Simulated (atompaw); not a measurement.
PBE PAW (atompaw) dataset for B, scalar-relativistic all-electron reference.

B, PAW, made with atompaw 4.2.0.5 (PBE, scalar-relativistic). Core [He], reference 2s2 2p1. Waves: 2s (bound): rc 1.25 bohr; 2s channel at 0.75 Ry: rc 1.25 bohr; 2p (bound): rc 2.05 bohr; 2p channel at 2.9 Ry: rc 2.05 bohr. Local part: troulliermartins scheme with l = 2 at 0 Ry, radius 1.70 bohr. Core correction: smooth core density matched at 1.25 bohr. Augmentation charge: sinc compensation charge, radius 1.50 bohr; PAW radius 2.05 bohr; waves and projectors: custom polynom vanderbiltortho.

Problem. Does the generator finish with these settings?

Solution. Yes, a potential is produced.

Problem. Estimate the cutoffs (Ry, on a coarse ladder) from which the occupation-weighted sum of valence levels, in a spherical-Bessel basis at the reference potential, stays within 10 and 1 mRy of its value at 400 Ry.

Solution. 25 Ry and 35 Ry.

Problem. Does the potential have ghost states?

Solution. Ghost state, extra bound levels that the all-electron valence spectrum of the same l lacks: s at -697.2 eV. A true bound ghost makes a file unfit for plane-wave use.

Problem. Is the overlap operator S = 1 + Σ q|β⟩⟨β| positive definite (Bessel basis up to 400 Ry)?

Solution. Yes: its lowest eigenvalue is 0.46 (s channel).

Problem. Which valence shell sets the plane-wave cutoff?

Solution. 2s: its level needs 30 Ry to come within 1 mRy, against 15 Ry for 2p.

Time and hardware: the atompaw run behind this needed 0.4 s of wall time on one thread (processor not recorded).
